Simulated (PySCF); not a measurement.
The aim was a calculation of C$_{2}$H$_{5}$Zn (SMILES C[CH2][Zn]), doublet, geometry from GFN2-xTB (such geometries of metal compounds can be far from the true shape) (the spin is typed, not shown lowest) with B3LYP/6-31G, IEF-PCM(water) (PySCF).

The PySCF input:
```python
from pyscf import gto, scf, dft, solvent

mol = gto.M(
    atom='''
Zn    0.436159    0.704967    0.497403
C    -0.022510   -1.218253   -0.526155
C    -1.406435   -1.164168   -1.134267
H     0.051036   -2.010322    0.218548
H     0.739031   -1.371355   -1.290342
H    -1.483721   -0.366389   -1.873445
H    -2.168552   -1.002417   -0.371494
H    -1.648897   -2.104011   -1.642814
''',
    basis='6-31g',
    charge=0,
    spin=1,
    verbose=4,
)

mf = dft.UKS(mol)
mf.xc = 'b3lyp'
mf = mf.PCM()
mf.with_solvent.method = 'IEF-PCM'
mf.with_solvent.eps = 1.78
mf.kernel()
```

What the program printed (banner, timings and long lists left out):

```
PySCF version 2.14.0

[INPUT] verbose = 4
[INPUT] num. atoms = 8
[INPUT] num. electrons = 47
[INPUT] charge = 0
[INPUT] spin (= nelec alpha-beta = 2S) = 1
[INPUT] symmetry False subgroup None
[INPUT] Mole.unit = angstrom
[INPUT] Symbol           X                Y                Z      unit          X                Y                Z       unit  Magmom
[INPUT]  1 Zn     0.436159000000   0.704967000000   0.497403000000 AA    0.824221056764   1.332194556856   0.939955443537 Bohr   0.0
[INPUT]  2 C     -0.022510000000  -1.218253000000  -0.526155000000 AA   -0.042537735064  -2.302164520430  -0.994288849071 Bohr   0.0
[INPUT]  3 C     -1.406435000000  -1.164168000000  -1.134267000000 AA   -2.657776962003  -2.199958682983  -2.143453982132 Bohr   0.0
[INPUT]  4 H      0.051036000000  -2.010322000000   0.218548000000 AA    0.096444062493  -3.798958002188   0.412995865071 Bohr   0.0
[INPUT]  5 H      0.739031000000  -1.371355000000  -1.290342000000 AA    1.396566187563  -2.591485369553  -2.438392987024 Bohr   0.0
[INPUT]  6 H     -1.483721000000  -0.366389000000  -1.873445000000 AA   -2.803826335266  -0.692374865053  -3.540297959436 Bohr   0.0
[INPUT]  7 H     -2.168552000000  -1.002417000000  -0.371494000000 AA   -4.097969366878  -1.894293592608  -0.702021916919 Bohr   0.0
[INPUT]  8 H     -1.648897000000  -2.104011000000  -1.642814000000 AA   -3.115963737617  -3.976004553072  -3.104468533601 Bohr   0.0

nuclear repulsion = 135.683715574689
number of shells = 31
number of NR pGTOs = 154
number of NR cGTOs = 55
basis = 6-31g
ecp = {}

******** <class 'pyscf.solvent._attach_solvent.PCMUKS'> ********
method = PCMUKS
initial guess = minao
damping factor = 0
level_shift factor = 0
DIIS = <class 'pyscf.scf.diis.CDIIS'>
diis_start_cycle = 1
diis_space = 8
diis_damp = 0
SCF conv_tol = 1e-09
SCF conv_tol_grad = None
SCF max_cycles = 50
direct_scf = True
direct_scf_tol = 1e-13
number electrons alpha = 24  beta = 23
XC library pyscf.dft.libxc version 7.1.2
    S. Lehtola, C. Steigemann, M. J. T. Oliveira, and M. A. L. Marques,  SoftwareX 7, 1–5 (2018)
XC functionals = b3lyp
    P. J. Stephens, F. J. Devlin, C. F. Chabalowski, and M. J. Frisch,  J. Phys. Chem. 98, 11623 (1994)
radial grids:
    Treutler-Ahlrichs [JCP 102, 346 (1995); DOI:10.1063/1.469408] (M4) radial grids

becke partition: Becke, JCP 88, 2547 (1988); DOI:10.1063/1.454033
pruning grids: <function nwchem_prune>
grids dens level: 3
symmetrized grids: False
atomic radii adjust function: <function treutler_atomic_radii_adjust>
small_rho_cutoff = 0
******** <class 'pyscf.solvent.pcm.PCM'> (In testing) ********

WARN: PCM is an experimental feature. It is still in testing.
Features and APIs may be changed in the future.

lebedev_order = 29 (302 grids per sphere)
eps = 1.78
frozen = False
Set gradient conv threshold to 3.16228e-05
tot grids = 97920
PCM E_diel = -0.0019656255022182
Solvent Energy = -0.0019656255022182
init E= -1857.84740732252

PCM E_diel = -0.00624269009383416
Solvent Energy = -0.00624269009383416
cycle= 1 E= -1858.19791137574  delta_E= -0.351  |g|= 0.304  |ddm|= 1.62
PCM E_diel = -0.00337744272393397
Solvent Energy = -0.00337744272393397
cycle= 2 E= -1858.11258780383  delta_E= 0.0853  |g|= 0.474  |ddm|= 0.861
PCM E_diel = -0.00227944062103973
Solvent Energy = -0.00227944062103973
cycle= 3 E= -1858.25863888105  delta_E= -0.146  |g|= 0.0314  |ddm|= 0.528
PCM E_diel = -0.00216057899480535
Solvent Energy = -0.00216057899480535
cycle= 4 E= -1858.25899351679  delta_E= -0.000355  |g|= 0.0223  |ddm|= 0.043
PCM E_diel = -0.00219102647398586
Solvent Energy = -0.00219102647398586
cycle= 5 E= -1858.25922292344  delta_E= -0.000229  |g|= 0.00279  |ddm|= 0.0201
PCM E_diel = -0.00217606777197034
Solvent Energy = -0.00217606777197034
cycle= 6 E= -1858.25923121654  delta_E= -8.29e-06  |g|= 0.00237  |ddm|= 0.00686
PCM E_diel = -0.0021704594178219
Solvent Energy = -0.0021704594178219
cycle= 7 E= -1858.25923374139  delta_E= -2.52e-06  |g|= 0.000415  |ddm|= 0.00251
PCM E_diel = -0.00216920385864925
Solvent Energy = -0.00216920385864925
cycle= 8 E= -1858.25923408184  delta_E= -3.4e-07  |g|= 9.63e-05  |ddm|= 0.00151
PCM E_diel = -0.00216776557442144
Solvent Energy = -0.00216776557442144
cycle= 9 E= -1858.25923410686  delta_E= -2.5e-08  |g|= 2.44e-05  |ddm|= 0.0005
PCM E_diel = -0.0021677340423917
Solvent Energy = -0.0021677340423917
cycle= 10 E= -1858.25923410783  delta_E= -9.7e-10  |g|= 3.81e-06  |ddm|= 9.46e-05
PCM E_diel = -0.00216772909412299
Solvent Energy = -0.00216772909412299
Extra cycle  E= -1858.25923410784  delta_E= -7.28e-12  |g|= 3.08e-06  |ddm|= 1.09e-05
converged SCF energy = -1858.25923410784  <S^2> = 0.7582284  2S+1 = 2.0082115
```

### Question
Why isn't this the intended calculation, and what should change?

### Answer
The optical dielectric constant of water was typed for the static one. The run ends without an error, but with the wrong result: -1858.25923 Eh against -1858.26321 Eh for the correct input (2.49 kcal/mol). Mend: 78.3553.
```diff
 mf.with_solvent.method = 'IEF-PCM'
-mf.with_solvent.eps = 1.78
+mf.with_solvent.eps = 78.3553
 mf.kernel()
```
